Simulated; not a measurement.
C2S, SMILES `[C]=C=S` (charge 0, multiplicity 1).

Cartesian coordinates (Å):
SMILES: [C]=C=S
```xyz
3

C     -1.3974     0.0080     0.0000
C     -0.0863    -0.0117     0.0000
S      1.4823    -0.0350     0.0000
```
Charge 0, multiplicity 1. This singlet is an excited state: the ground state of CCS is a triplet (³Σ⁻). The closed-shell reference puts both of the highest π electrons in one of two degenerate orbitals, so it is only one of the two leading determinants of the ¹Δ state.

Frozen-core energies in cc-pVDZ from the program at a geometry from B3LYP-D3(BJ)/def2-TZVP; the HF reference has <S^2> = 0.00 and the T1 diagnostic is 0.022.

```csv
level,energy (Ha)
HF,-473.08054
MP2,-473.42760
CCSD,-473.45930
CCSD(T),-473.47886
```

Question: Estimate the energies of CCSDT and CCSDT(Q), and give each level's difference from CCSDT(Q).

Answer: 
| level | energy (Ha) | difference from CCSDT(Q) (mHa) |
|---|---|---|
| MP2 | -473.42760 | 56.33 |
| CCSD | -473.45930 | 24.64 |
| CCSD(T) | -473.47886 | 5.07 |
| CCSDT | -473.48070 | 3.24 |
| CCSDT(Q) | -473.48394 | 0.00 |
